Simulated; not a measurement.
`BN([SiH2][SiH3])C(C)(C)C` + `COCCO` → `BN([SiH2]C)C(C)(C)C` + `OCCO[SiH3]`  (formal exchange of groups at the Si–Si bond)

Gas-phase electronic energies from the program, PBE0-D4/def2-TZVP geometries. CBS: MP2 limit from def2 TZ/QZ plus the TZ coupled-cluster correction, frozen cores. DFT in def2-TZVPP. B3LYP here is the variant with VWN-RPA as its local correlation; programs differ in this. One conformer a species, not always the lowest.

```json
{"species": "`BN([SiH2][SiH3])C(C)(C)C`", "B3LYP-D4 energy (Eh)": "-820.88727"}
{"species": "`COCCO`", "B3LYP-D4 energy (Eh)": "-269.69002"}
{"species": "`BN([SiH2]C)C(C)(C)C`", "B3LYP-D4 energy (Eh)": "-569.50703"}
{"species": "`OCCO[SiH3]`", "B3LYP-D4 energy (Eh)": "-521.13432"}
```

Question: Work out ΔE.

Answer: ΔE = (-569.50703) + (-521.13432) − (-820.88727) − (-269.69002) = -0.06406 Eh = -168.2 kJ/mol. CCSD(T)/CBS gives -175.7 kJ/mol.

Largest T1 diagnostic among the species: 0.012.

From PBE to PBE0 (25 % exact exchange), in def2-TZVPP and without D4, ΔE moves by −8.4 kJ/mol.

Wall times of runs on species here: CCSD(T)/def2-TZVPP single point (4 runs), 14 s to 4.6 min each. They ran on 2 to 5 threads of AMD EPYC 7R13 or Arm Neoverse V1, plus one NVIDIA H100 GPU for 3 of the runs. Shared hosts and GPUs; development build.
